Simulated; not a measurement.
Values are calculated unless marked as measured or tabulated.
Neutral oganesson, 118 electrons, occupied as [Rn] 5f14 6d10 7s2 7p6 (a chosen configuration; the ground configuration is not known). Code: a radial shooting solver on a logarithmic mesh with Libxc functionals. Model: scalar-relativistic Kohn-Sham, PBE, spin-polarised, spherical densities, finite nucleus; Fermi nuclear charge, rms radius 6.14 fm (estimated from 0.836 A^(1/3) + 0.57 fm).

Normalised radial functions P(r) = r R(r), r in bohr:

r	6p	7s
0.001096	0.0099	0.0861
0.001286	0.0126	0.0903
0.001509	0.0159	0.0940
0.001757	0.0198	0.0968
0.002062	0.0250	0.0987
0.002419	0.0314	0.0992
0.002839	0.0393	0.0979
0.003305	0.0486	0.0945
0.003879	0.0604	0.0884
0.004552	0.0748	0.0790
0.005299	0.0910	0.0667
0.006219	0.1109	0.0498
0.007298	0.1339	0.0288
0.008564	0.1597	0.0037
0.00997	0.1861	-0.0231
0.0117	0.2145	-0.0533
0.01373	0.2412	-0.0832
0.01598	0.2620	-0.1086
0.01876	0.2746	-0.1280
0.02201	0.2719	-0.1354
0.02583	0.2477	-0.1260
0.03007	0.1996	-0.0984
0.03529	0.1194	-0.0491
0.04141	0.0107	0.0172
0.04821	-0.1102	0.0866
0.05657	-0.2370	0.1507
0.06639	-0.3345	0.1855
0.07791	-0.3681	0.1717
0.0907	-0.3139	0.1053
0.1064	-0.1572	-0.0112
0.1249	0.0767	-0.1423
0.1454	0.3103	-0.2332
0.1706	0.4771	-0.2430
0.2002	0.4737	-0.1400
0.235	0.2615	0.0498
0.2736	-0.0865	0.2373
0.321	-0.4704	0.3413
0.3767	-0.6930	0.2754
0.4386	-0.6307	0.0590
0.5147	-0.2640	-0.2369
0.604	0.2875	-0.4563
0.7088	0.8209	-0.4767
0.8251	1.1475	-0.2815
0.9683	1.2250	0.0833
1.136	1.0650	0.4805
1.323	0.7934	0.7677
1.552	0.4962	0.9026
1.822	0.2637	0.8644
2.138	0.1182	0.7066
2.489	0.0465	0.5122
2.921	0.0143	0.3196
3.427	0.0035	0.1732
3.99	0.0007	0.0841
4.682	0.0001	0.0335
5.495	0.0000	0.0111
6.448	0.0000	0.0030
7.507	0.0000	0.0007
8.809	0.0000	0.0001

6p: eigenvalue -111.98 eV, 4 radial nodes at r = 0.0420, 0.119, 0.264, 0.557 bohr, <r> = 1.00 bohr, 90 % of the charge inside 1.41 bohr. 7s: eigenvalue -27.767 eV, 6 radial nodes at r = 0.00875, 0.0398, 0.105, 0.226, 0.453, 0.937 bohr, <r> = 1.79 bohr, 90 % of the charge inside 2.55 bohr.

The run behind this needed 0.37 s (wall time) on one thread of Arm Neoverse V2. The host was shared with other jobs, which can slow a run.
